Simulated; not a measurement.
Reactions of CH7BSSi (`C[SiH2]BS`).

Gas-phase electronic energies from the program, PBE0-D4/def2-TZVP geometries. CBS: MP2 limit from def2 TZ/QZ plus the TZ coupled-cluster correction, frozen cores. This one scheme is used for every species. Functionals use def2-TZVPP. For Se outer-core shells are correlated without core-valence functions, which leaves a few kJ/mol of doubt a bond. Scalar relativity is left out up to krypton. One conformer a species, not always the lowest. Close contacts that the SMILES don't draw, and that count in the energies: Al···S 2.63 Å in `C[SiH](S)[AlH][OH]`.

```csv
reaction,ωB97X-V (kJ/mol),CCSD(T)/CBS(def2) (kJ/mol)
`C[SiH2]BS` + `N[SiH2]O[SiH2][SiH3]` → `C[SiH2]O[SiH2]N` + `[SiH3][SiH2]BS`,-19,-22
`C[SiH2]BS` + `C[SiH2][AlH][OH]` → `B[SiH2]C` + `C[SiH](S)[AlH][OH]`,58,58
`C[SiH2]BS` + `BBCl` → `BB[SiH2]C` + `SBCl`,1,3
`C[SiH2]BS` + PH₃ → `PBS` + `C[SiH3]`,-32,-32
`C[SiH2]BS` + `CC[SeH]` → `CC[Se][SiH2]C` + `BS`,-74,-78
`C[SiH2]BS` + `CBN` → `CBN[SiH2]C` + `BS`,-55,-56
`C[SiH2]BS` + `[SiH3][SeH]` → `SB[SiH2][SeH]` + `C[SiH3]`,-5,-6
`C[SiH2]BS` + H₂O → `C[SiH2]O` + `BS`,-104,-100
`C[SiH2]BS` + `OB(O)O` → `C[SiH2]OB(O)O` + `BS`,-110,-110
`C[SiH2]BS` + `O[SiH2]F` → `C[SiH2]O[SiH2]F` + `BS`,-124,-125
```

Largest T1 diagnostic: 0.016, for `PBS`.

Wall times of runs on species here: PBE0-D4/def2-TZVP vibrational analysis (19 runs), 0.8 s to 4.7 min each. They ran on 2 to 4 threads of various AMD EPYC, Arm Neoverse and Intel Xeon processors (where recorded). Some shared hosts; development build.
